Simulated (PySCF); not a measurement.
A side-by-side comparison of computed properties.

First species: C4H10O4S.
Cartesian coordinates in Å at the GFN2-xTB level; atoms count from 1:
```xyz
19
C4H10O4S angstrom
C     -1.6393   -1.5758   -0.1650
C     -0.8201   -0.2918   -0.1186
C     -1.6885    0.9250    0.1917
O      0.1773   -0.5184    0.8936
C      1.1070    0.4705    1.0634
S      2.0648    0.7434   -0.4817
O      1.3297    1.5806   -1.3726
O      3.4118    1.1041   -0.1476
O      2.1119   -0.7366   -1.1144
H     -2.3666   -1.5252   -0.9692
H     -0.9801   -2.4219   -0.3342
H     -2.1564   -1.7204    0.7798
H     -0.3126   -0.1392   -1.0783
H     -1.1427    1.8470    0.0093
H     -2.0227    0.8945    1.2267
H     -2.5590    0.9168   -0.4570
H      1.8278    0.1457    1.8103
H      0.6944    1.4508    1.3185
H      2.9535   -1.1398   -0.8973
```

Second species: C₆H₉FO₂.
SMILES: `C=C[C@](C)(CF)OC=O`

Levels: PBE0/pcSseg-1 for dipole moment, HOMO energy, LUMO energy and HOMO–LUMO gap; GFN2-xTB for rotational constant A and rotational constant C. Geometries: GFN2-xTB. Each species is one conformer at its optimised geometry, gas phase, non-relativistic unless stated; the electronic structure was computed with PySCF and density fitting.

Dipoles, sizes and rotational constants follow the conformer. The torsions of the flexible species, by atom-mapped SMILES:
- `[CH3:1][CH:2]([CH3:3])[O:4][CH2:5][S:6](=[O:7])(=[O:8])[OH:9]`: C1–C2–O4–C5 176°, C2–O4–C5–S6 -60°, O4–C5–S6–O7 82°, H–O9–S6–C5 -99°
- `[CH2:1]=[CH:2][C@:3]([CH3:4])([CH2:5][F:6])[O:7][CH:8]=[O:9]`: C1–C2–C3–C4 52°, C2–C3–C5–F6 60°, C2–C3–O7–C8 177°, C3–O7–C8–O9 -2°

| property | column X | column Y |
| --- | --- | --- |
| dipole moment | 3.02 D | 1.90 D |
| HOMO energy | -7.99 eV | -7.88 eV |
| LUMO energy | 0.55 eV | -0.26 eV |
| HOMO–LUMO gap | 8.54 eV | 7.62 eV |
| rotational constant A | 2.687 GHz | 2.591 GHz |
| rotational constant C | 0.868 GHz | 1.038 GHz |

Q: Which column belongs to which species?

A: Column X is the first species and column Y the second. The first has 19 atoms and 82 electrons, the second 18 and 70.

Q: How does each property change from the first species to the second?

A: dipole moment -1.12 D; HOMO energy +0.11 eV; LUMO energy -0.81 eV; HOMO–LUMO gap -0.92 eV; rotational constant A -0.096 GHz; rotational constant C +0.170 GHz.

On the first: In atomic units the dipole is 1.19 e·bohr (1 au = 2.5417 D). A dipole of 3.02 D is allowed in C1, and pure rotational transitions are dipole-allowed.

On the second: The dipole equals about 6.3 × 10⁻³⁰ C·m (1 D = 3.33564 × 10⁻³⁰ C·m).

Run times: of two timed runs behind this (PBE0/pcSseg-1 NMR shielding; inputs of 18 to 19 atoms), the shorter needed 29 s of wall time and the longer 34 s, on one thread of Intel Xeon Platinum 8559C (where recorded). Some hosts were shared with other jobs, which can slow a run.
